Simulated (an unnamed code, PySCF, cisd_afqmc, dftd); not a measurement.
Reaction: HI (iodane, SMILES I) → I (doublet) + H (doublet) (the H-I bond breaks)
Each species at its own B3LYP-D3(BJ)/def2-TZVP minimum (unnamed code).

Property: bond dissociation energy (enthalpy at 298 K, ideal-gas terms from PySCF's Hessians at B3LYP-D3(BJ)/def2-TZVP), in kJ/mol. Radicals and triplets start from unrestricted determinants; spin-orbit coupling is neglected. Cores are frozen in correlated methods (noble-gas shells, and filled d and f shells in the p block). Past Kr the def2 sets carry scalar-relativistic core potentials. AFQMC/CISD: phaseless, guided by CISD from CCSD amplitudes; bars are statistical, one sigma. Outlying blocks are dropped, and bars are widened where a walk drifts. Over all cases where full CI ran beside it in this data, AFQMC minus full CI had a median of +0.1 mEh and passed +0.4 mEh in a tenth of the cases. CBS(X,Y): correlation extrapolated as X^-3, Hartree-Fock from the larger set. A bracket is a step between two methods taken in the basis named. Where a partner has so few electrons that a lower coupled-cluster level is exact, that level stands in. Spin-orbit terms, left out, reach several kcal/mol for Br and I, and more for heavier atoms.

From measured enthalpies of formation at 298 K: 71.3 kcal/mol (Active Thermochemical Tables 1.112 (ions: stationary electron), as tabulated in the package chemicals). The calculations leave out spin-orbit terms.

```csv
level,program,bond dissociation energy (kJ/mol),error against that value
HF/def2-SVP,unnamed code,206.8,-91.5
PBE-D3(BJ)/def2-TZVPD,unnamed code + dftd3,322.6,24.3
PBE0-D4/def2-TZVPD,unnamed code + dftd4,315.9,17.6
B2PLYP-D4/def2-TZVPD,unnamed code + dftd4,312.9,14.6
AFQMC/CISD/def2-TZVPP,cisd_afqmc,316.0 ± 0.6,17.7
"CCSD(T)/CBS(def2-TZVPP,def2-QZVPP) + [CCSDT(Q) - CCSD(T)]/def2-TZVPP",unnamed code,324.2,25.9
"CCSD(T)/CBS(def2-TZVPP,def2-QZVPP) + [CCSDT(Q) - CCSD(T)]/def2-QZVPP + [CCSDTQ - CCSDT(Q)]/def2-TZVPP",unnamed code,324.1,25.8
```

The highest level lies far above the measured value mostly because spin-orbit coupling is left out: it lowers the free iodine atom much more than closed-shell HI, and so weakens the bond. A smaller error in this table therefore doesn't show a better level, since it can come from errors that cancel the missing term.
